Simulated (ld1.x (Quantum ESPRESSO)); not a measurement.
# Which change was made? (Po, ultrasoft)

| Property | Result |
| --- | --- |
| Element | polonium |
| Generator | ld1.x (Quantum ESPRESSO) 7.5 |
| Type | ultrasoft |
| Functional | PBE |
| Relativity | scalar-relativistic |
| Frozen core | [Kr] 4d10 4f14 5s2 |
| Valence charge | 22 |
| Reference configuration | 5p6 5d10 6s2 6p4 |
| Partial waves | 6s (bound): rcut 1.35, rcutus 1.85 bohr; 6s channel at -0.6 Ry: rcut 1.35, rcutus 1.85 bohr; 5p (bound): rcut 1.20, rcutus 1.35 bohr; 6p (bound): rcut 1.20, rcutus 1.35 bohr; 5d (bound): rcut 0.95, rcutus 1.05 bohr; 5d channel at -1.85 Ry: rcut 0.95, rcutus 1.05 bohr |
| Local potential | all-electron potential smoothed inside 0.95 bohr (lloc = -1) |
| Core correction | none |
| Augmentation charge | PSQ, radius 0.75 bohr |

Cutoffs, loose and tight: the cutoffs (Ry, on a coarse ladder) from which the occupation-weighted sum of valence levels, in a spherical-Bessel basis at the reference potential, stays within 10 and 1 mRy of its value at 400 Ry. They do not see the model core or the augmentation charge, which bear on the density cutoff. Test errors are all-electron minus pseudo excitation energies from the reference, over the configurations 5p6 5d10 6s2 6p3; 5p6 5d10 6s2 6p2; 5p6 5d10 6s2 6p1; 5p6 5d9 6s2 6p5; 5p6 5d10 6s2 6p0; 5p5 5d10 6s2 6p4; 5p6 5d10 6s2 6p3.5; variants that change the core or the reference have their own tests.

The base gives: outcome: generated; cutoff, loose: 100 Ry; cutoff, tight: 200 Ry; bound ghosts: s; largest test error (meV): +77.

(1) After one change the result is: outcome: generated, overlap not positive; bound ghosts: s (p not tested, overlap not positive); largest test error (meV): -117. Which change was it?
A. type PAW; local potential all-electron potential smoothed inside 0.85 bohr (lloc = -1); core correction a·sin(br)/r model core, default radius (ld1.x builds one for every PAW set, though the input has nlcc=.false.); augmentation PSQ, radius 1.00 bohr
B. all radii scaled by about 1.07 (s 1.98, p 1.44, d 1.12 bohr, rcut 1.44/1.28/1.02); local potential all-electron potential smoothed inside 1.02 bohr (lloc = -1); augmentation PSQ, radius 0.80 bohr
C. local potential all-electron potential smoothed inside 0.76 bohr (lloc = -1)
D. augmentation PSQ, radius 1.05 bohr

Answers

(1) C. The others give: augmentation PSQ, radius 1.05 bohr → outcome: failed: find_q: problem finding q | type PAW; local potential all-electron potential smoothed inside 0.85 bohr (lloc = -1); core correction a·sin(br)/r model core, default radius (ld1.x builds one for every PAW set, though the input has nlcc=.false.); augmentation PSQ, radius 1.00 bohr → outcome: generated; cutoff, loose: 100 Ry; cutoff, tight: 200 Ry; bound ghosts: s; largest test error (meV): -151 | all radii scaled by about 1.07 (s 1.98, p 1.44, d 1.12 bohr, rcut 1.44/1.28/1.02); local potential all-electron potential smoothed inside 1.02 bohr (lloc = -1); augmentation PSQ, radius 0.80 bohr → outcome: failed: chargeps: negative rho. A file whose overlap is not positive is unfit for use, and its test errors describe a broken file.

Time and hardware: 5 timed runs behind this (2 unconverged or failed) lasted 0.17 to 2.5 s of wall time each (median 2.4 s), on one thread (processor not recorded).
